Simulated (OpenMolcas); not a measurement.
# How basis sets differ on C2H5FNSi (SMILES C=C[Si](N)F)

C2H5FNSi: 10 atoms, total charge 0, spin state doublet. As SMILES, `C=C[Si](N)F`. Geometry: relaxed at PBE0-D4/def2-TZVP. This is one conformer, not always the lowest.

```xyz
10

C    -0.7383    1.1812   -0.9419
C    -0.6742   -0.1504   -0.9170
Si    0.6660   -1.0766   -0.0462
N     1.1603   -0.1870    1.3167
F     0.0867   -2.5443    0.2863
H    -1.5125    1.7116   -1.4891
H    -0.0139    1.7954   -0.4146
H    -1.4083   -0.7215   -1.4822
H     2.0166   -0.3825    1.8061
H     0.5009    0.3229    1.8849
```

Each level gives the dipole moment (D). The values are calculated.

```
                           level          kind     program  value (D)  CPU time
          ROHF/ANO-RCC-MB (DKH2)  Hartree–Fock  OpenMolcas       2.09     7.3 s
           ROHF/ANO-XS-MB (DKH2)  Hartree–Fock  OpenMolcas       2.62       2 s
                      UHF/STO-3G  Hartree–Fock  OpenMolcas       1.06       3 s
                       UHF/3-21G  Hartree–Fock  OpenMolcas       2.31     4.7 s
UHF/6-31G* (spherical functions)  Hartree–Fock  OpenMolcas       2.19      21 s
```

The values span 1.06 to 2.62 D. Spin contamination of the reference (⟨S²⟩ at least 0.1 too high) touches UHF/STO-3G, UHF/3-21G, UHF/6-31G*. Magnitudes only. Sets without polarisation functions give poor dipoles. CPU times are rough (shared hosts, several kinds of processor and program).

Cost: 5 timed runs behind this (inputs of 10 atoms) needed 2 to 21 s of wall time each (median 4.8 s), on one thread of various AMD EPYC and Intel Xeon processors. Launch command of the longest: `pymolcas calc.inp > calc.log`. The machines were shared with other jobs.
